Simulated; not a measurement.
Results of a calculation; reference values are marked as such.
All-electron atom: Cm+ in [Rn] 5f7 7s2.

Code: a radial shooting solver on a logarithmic mesh with Libxc functionals. Model: non-relativistic Kohn-Sham, r2SCAN, spin-polarised, spherical densities, point nucleus; open shells are filled with parallel spins first (spin-orbit coupling, left out, can overturn this in heavy ions); meta-GGA in the generalised Kohn-Sham scheme; relativity is left out, which matters for an element this heavy.

Energy parts (hartree):
part                       energy
total                 -28397.5159
kinetic                28392.0742
electron-nucleus      -67330.7742
Hartree                11008.4702
exchange-correlation    -467.2860

Orbitals (lengths in bohr, moments of r in powers of bohr; <r^-3> diverges for s and p1/2; r(max) is where P^2 peaks):
orbital,occ.,eigenvalue (hartree),<1/r>,r(max),<r^-3>
1s up,1,-4037.322,95.43,0.01046,-
1s down,1,-4037.322,95.43,0.01046,-
2s up,1,-707.8734,22.68,0.05650,-
2s down,1,-707.8721,22.68,0.05650,-
2p up,3,-685.6314,22.72,0.04372,32130
2p down,3,-685.6306,22.72,0.04372,32130
3s up,1,-181.6127,8.975,0.1522,-
3s down,1,-181.5458,8.976,0.1522,-
3p up,3,-170.6573,8.934,0.1425,7355
3p down,3,-170.5972,8.935,0.1425,7357
3d up,5,-150.2130,8.882,0.1110,1342
3d down,5,-150.1713,8.883,0.1110,1342
4s up,1,-47.37361,4.107,0.3299,-
4s down,1,-47.36497,4.106,0.3300,-
4p up,3,-42.21274,4.028,0.3263,1944
4p down,3,-42.20080,4.027,0.3264,1943
4d up,5,-32.58989,3.878,0.3134,327.4
4d down,5,-32.56897,3.877,0.3135,327.1
4f up,7,-19.24994,3.654,0.2642,86.15
4f down,7,-19.20555,3.653,0.2644,86.09
5s up,1,-10.82677,1.916,0.6730,-
5s down,1,-10.62499,1.928,0.6706,-
5p up,3,-8.76928,1.828,0.6913,470.5
5p down,3,-8.55595,1.840,0.6885,478.3
5d up,5,-5.14296,1.633,0.7358,67.26
5d down,5,-4.90994,1.643,0.7322,68.44
5f up,7,-0.94760,1.191,0.8733,10.06
6s up,1,-1.85448,0.8280,1.429,-
6s down,1,-1.73156,0.7983,1.454,-
6p up,3,-1.25799,0.7392,1.555,78.48
6p down,3,-1.16566,0.7095,1.589,69.68
7s up,1,-0.34439,0.3088,3.582,-
7s down,1,-0.32798,0.2963,3.726,-

The highest occupied level is 7s down at -8.925 eV. The density falls to 0.001 e/bohr^3 at r = 5.22 bohr. The electron density at the nucleus is 6.395e+05 e/bohr^3. Virial ratio -V/T = 2.00019. The spin density at the nucleus is 2.115 e/bohr^3 (1s 0.007, 2s -0.397, 3s -2.124, 4s 1.529, 5s -7.914, 6s 9.802, 7s 1.213). Spin moment in Bohr magnetons: 7.

Empty levels of this run are not shown, since the potential may be unsettled where no density lies.

The run behind this needed 0.52 s on one thread (processor not recorded).
